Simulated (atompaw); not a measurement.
**How hard is this phosphorus PAW (atompaw) potential?**

```
Element                 : phosphorus
Generator               : atompaw 4.2.0.5
Type                    : PAW
Functional              : PBE
Relativity              : scalar-relativistic
Frozen core             : [Ne]
Valence charge          : 5
Reference configuration : 3s2 3p3
Partial waves           : 3s (bound): rc 2.15 bohr; 3s channel at 0.15 Ry: rc 2.15 bohr; 3p (bound): rc 1.95 bohr; 3p channel at 3.55 Ry: rc 1.95 bohr; 3d channel at 0.35 Ry: rc 2.15 bohr; 3d channel at 1.3 Ry: rc 2.15 bohr
Local potential         : vpsmatchnc scheme with l = 3 at 1 Ry, radius 1.55 bohr
Core correction         : smooth core density matched at 0.96 bohr
Augmentation charge     : sinc compensation charge, radius 2.05 bohr; PAW radius 2.15 bohr; waves and projectors: custom rrkj gramschmidtortho
```

The pseudo-atom Hamiltonian at the reference potential is diagonalised in spherical Bessel functions j_l(qr) that vanish at 20 bohr, with q² up to the cutoff. All-electron valence levels (Ry): 3s -1.0267, 3p -0.4047.

Problem. How do the lowest levels (Ry) of each channel move with the cutoff, and are there ghosts?

Solution.

```tsv
cutoff (Ry)	s #1	p #1	p #2	d #1	f #1	Σ f·Δε (mRy)
8	-1.0262	-0.3908	0.0279	0.0649	0.1141	43.1
10	-1.0266	-0.3985	0.0276	0.0649	0.1141	19.3
12	-1.0267	-0.4021	0.0274	0.0642	0.1141	8.3
15	-1.0267	-0.4041	0.0273	0.0637	0.1141	2.1
18	-1.0267	-0.4046	0.0273	0.0635	0.1141	0.7
21	-1.0267	-0.4047	0.0272	0.0635	0.1141	0.3
25	-1.0267	-0.4047	0.0272	0.0635	0.1141	0.2
400	-1.0268	-0.4048	0.0272	0.0635	0.1141	0.0
```

Result: no extra level below or beside the all-electron valence levels (s, p, d, f tested); 10 mRy is reached at 12 Ry and 1 mRy at 18 Ry.

Timing: the atompaw run behind this needed 1.9 s (wall time) on one thread (processor not recorded).
